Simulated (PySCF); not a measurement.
C2Cl2O2Pt, charge -1, doublet, at a GFN2-xTB geometry (such geometries of metal compounds can be far from the true shape) (the multiplicity is a formal guess) (core potentials on Pt). Base run: PySCF with DF-M062X/def2-SVP.

PySCF was given this input:
```python
from pyscf import gto, scf, dft

mol = gto.Mole()
mol.atom = '''
    Pt    0.064803   -0.014528    0.171957
    Cl    1.692558   -0.777757   -1.542031
    Cl   -2.242496    0.901044    0.082766
    O     1.278530    2.773399    0.230860
    C     0.843692    1.706942    0.279639
    O    -0.964771   -2.843739    0.601703
    C    -0.546326   -1.773607    0.509425
'''
mol.basis = 'def2-svp'
mol.ecp = {'Pt': 'def2-svp'}
mol.charge = -1
mol.spin = 1
mol.verbose = 5
mol.build()

mf = dft.UKS(mol)
mf.xc = 'm062x'
mf = mf.density_fit(auxbasis='def2-universal-jkfit')
mf.kernel()
```

Variants of this job, named by their change:

| change | ΔE vs base (eV) | <S^2> | SCF cycles | outcome |
|---|---|---|---|---|
| base | 0.00 | 0.758 | 15 | converged |
| charge = -1; multiplicity = 6; reference = restricted open-shell | - | - | 50 | not converged |
| reference = restricted open-shell | 0.04 | 0.750 | 14 | converged |
| charge = -1; multiplicity = 4; reference = restricted open-shell | 3.39 | 3.750 | 16 | converged |
| charge = 0; multiplicity = 3 | 4.14 | 2.014 | 17 | converged |
| charge = 0; multiplicity = 1 | 2.92 | 0.000 | 13 | converged |
| charge = -2; multiplicity = 1 | 2.99 | 0.000 | 15 | converged |
| charge = 1; multiplicity = 2 | ? | ? | 21 | converged |
| charge = -1; multiplicity = 6 | - | - | 50 | not converged |
| charge = -1; multiplicity = 4 | 3.28 | 3.766 | 18 | converged |
| charge = 1; multiplicity = 2; reference = restricted open-shell | ? | 0.750 | 17 | converged |

Question: What belongs in the gaps?

Answer: 
- charge = 1; multiplicity = 2, ΔE vs base (eV): 12.85
- charge = 1; multiplicity = 2, <S^2>: 0.800
- charge = 1; multiplicity = 2; reference = restricted open-shell, ΔE vs base (eV): 12.95

Open shells are given as the SCF converged; they aren't shown to be the lowest states, and a large step between rows can be another state.

All states are at the same geometry, so the differences are vertical. Another spin state of an ion may lie lower. Anions depend strongly on diffuse functions, and one that lies above the neutral species isn't bound at this level. A row whose <S^2> is well above S(S+1) is a mixture of spin states.
